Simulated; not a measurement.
The numbers below are computed, except where a source is named.
Fr61+, 26 electrons, occupied as [Ar] 3d8. Code: a radial shooting solver on a logarithmic mesh with Libxc functionals. Model: scalar-relativistic Kohn-Sham, PBE, spin-unpolarised, spherical densities, point nucleus.

Normalised radial functions P(r) = r R(r), r in bohr:

```
   r/bohr * 2s (the largest magnitude, 4.14, reaches the edge; | marks zero)
0.0009887                             |      *
 0.001227                             |       *
 0.001523                             |        *
  0.00189                             |         *
 0.002346                             |          *
 0.002911                             |           *
 0.003613                             |            *
 0.004485                             |             *
 0.005566                             |              *
 0.006908                             |              *
 0.008573                             |             *
  0.01064                             |           *
  0.01321                             |       *
  0.01639                             |  *
  0.02034                          *  |
  0.02525                  *          |
  0.03133           *                 |
  0.03889     *                       |
  0.04826  *                          |
   0.0599  *                          |
  0.07434       *                     |
  0.09226             *               |
   0.1145                   *         |
   0.1421                         *   |
   0.1764                           * |
   0.2189                             *
   0.2717                             *
   0.3372                             *
   0.4185                             *
   0.5194                             *
```

2s: eigenvalue -22469 eV, 1 radial node at r = 0.0183 bohr, <r> = 0.0620 bohr, 90 % of the charge inside 0.0965 bohr.

Run time: the calculation behind this needed 0.09 s on one thread (processor not recorded).
